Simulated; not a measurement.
Species: sum formula H₂SiO₂F₂, net charge 0, singlet state. SMILES: O[Si](O)(F)F

Atoms: Si1, F2, F3, O4, O5, H6, H7. Bonds: Si1-F2, Si1-F3, Si1-O4, Si1-O5, O4-H6, O5-H7.

Optimised bond lengths (Å) and angles (degrees) at several levels: HF/def2-TZVP with the program; PBE/def2-TZVP with the program; B3LYP-D3(BJ)/def2-TZVP with the program; PBE0/def2-TZVP with the program; wB97X-V/def2-TZVP with the program.

| coordinate | HF/def2-TZVP | PBE/def2-TZVP | B3LYP-D3(BJ)/def2-TZVP | PBE0/def2-TZVP | wB97X-V/def2-TZVP |
|---|---|---|---|---|---|
| Si1-F2 | 1.561 | 1.603 | 1.589 | 1.583 | 1.588 |
| Si1-O4 | 1.592 | 1.627 | 1.614 | 1.610 | 1.613 |
| O4-H6 | 0.940 | 0.969 | 0.960 | 0.957 | 0.959 |
| F2-Si1-F3 | 104.7 | 104.9 | 104.9 | 104.9 | 104.9 |
| F2-Si1-O4 | 111.9 | 112.4 | 112.2 | 112.2 | 112.2 |
| F2-Si1-O5 | 110.1 | 110.2 | 110.2 | 110.1 | 110.0 |
| O4-Si1-O5 | 108.2 | 106.7 | 107.4 | 107.4 | 107.5 |
| Si1-O4-H6 | 122.1 | 117.2 | 119.6 | 118.9 | 119.2 |
